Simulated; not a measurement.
Consider the formal exchange of groups at a B–B bond: `BB(O)S` + `COCOC` → `COB(O)S` + `BCOC`.

Program: an electronic-structure code. Geometries: PBE0-D4/def2-TZVP. ΔE: electronic, gas phase. CBS: MP2 limit from def2 TZ/QZ plus the TZ coupled-cluster correction, frozen cores. This one scheme is used for every species. DFT in def2-TZVPP. B3LYP here is the variant with VWN-RPA as its local correlation; programs differ in this. Each species was taken in one conformer, which may not be the lowest.

| level | ΔE (kJ/mol) |
| --- | --- |
| PBE0-D4 | -180.7 |
| PBE | -174.5 |
| B3LYP | -184.8 |
| HF/def2-TZVPP | -192.7 |
| CCSD/def2-TZVPP | -185.3 |
| HF/def2-QZVPP | -193.2 |
| MP2/def2-QZVPP | -192.6 |
| CCSD/CBS(def2) | -187.6 |

**Question.** What does CCSD(T)/CBS give? (An estimate is asked.)

**Answer.** The calculation gave: -185.4 kJ/mol. The listed levels differ from it by 4.7, 10.9, 0.6, -7.3, 0.1, -7.8, -7.2, -2.2 kJ/mol.

Largest T1 diagnostic among the species: 0.014.

From PBE to PBE0 (25 % exact exchange), in def2-TZVPP and without D4, ΔE moves by −6.5 kJ/mol.

CCSD(T)/CBS has its own doubt, a few kJ/mol and more with outer-core shells, so smaller differences from it don't rank the levels.

Wall times of runs on species here (8 to 13 atoms): PBE0-D4/def2-TZVPP single point (4 runs), 2.2 to 4.3 s each; PBE0-D4/def2-TZVP vibrational analysis (3 runs), 87 s to 2.5 min each. They ran on 2 to 4 threads of various AMD EPYC and Arm Neoverse processors. The hosts were shared with other jobs. The program was a development build.
